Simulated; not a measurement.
Values are calculated unless marked as measured or tabulated.
Species: Th2+. Configuration: [Rn] 6d1 7p1 (not the ground configuration). Code: a radial shooting solver on a logarithmic mesh with Libxc functionals. Model: Dirac Kohn-Sham, BLYP, spin-unpolarised, spherical densities, finite nucleus; open shells fill j = l - 1/2 first; Fermi nuclear charge, rms radius 5.7848 fm.

Unscreened Slater integrals over Kohn-Sham orbitals (hartree). Large and small components are both included. Empty in this configuration: 6d5/2.

F0(7p1/2,7p1/2): 0.21973
F0(7p1/2,6d3/2): 0.25414
G1(7p1/2,6d3/2): 0.072322
F0(7p1/2,6p3/2): 0.26866
G2(7p1/2,6p3/2): 0.021179
F0(7p1/2,6p1/2): 0.27260
G0(7p1/2,6p1/2): 0.013443
F0(7p1/2,6d5/2): 0.25218
G3(7p1/2,6d5/2): 0.058998
F0(6d3/2,6d3/2): 0.33998
F2(6d3/2,6d3/2): 0.18258
F0(6d3/2,6p3/2): 0.38681
F2(6d3/2,6p3/2): 0.19190
G1(6d3/2,6p3/2): 0.21875
G3(6d3/2,6p3/2): 0.13756
F0(6d3/2,6p1/2): 0.39850
G1(6d3/2,6p1/2): 0.17721
F0(6d3/2,6d5/2): 0.33405
F2(6d3/2,6d5/2): 0.17923
G2(6d3/2,6d5/2): 0.17890
G4(6d3/2,6d5/2): 0.12025
F0(6p3/2,6p3/2): 0.47021
F2(6p3/2,6p3/2): 0.25787
F0(6p3/2,6p1/2): 0.49566
G2(6p3/2,6p1/2): 0.25854
F0(6p3/2,6d5/2): 0.37732
F2(6p3/2,6d5/2): 0.18314
G1(6p3/2,6d5/2): 0.20106
G3(6p3/2,6d5/2): 0.12682
F0(6p1/2,6p1/2): 0.52793
F0(6p1/2,6d5/2): 0.38788
G3(6p1/2,6d5/2): 0.10151
F0(6d5/2,6d5/2): 0.32850
F2(6d5/2,6d5/2): 0.17650
F4(6d5/2,6d5/2): 0.11862

Cost: the run behind this took 0.14 s of wall time on one thread (processor not recorded).
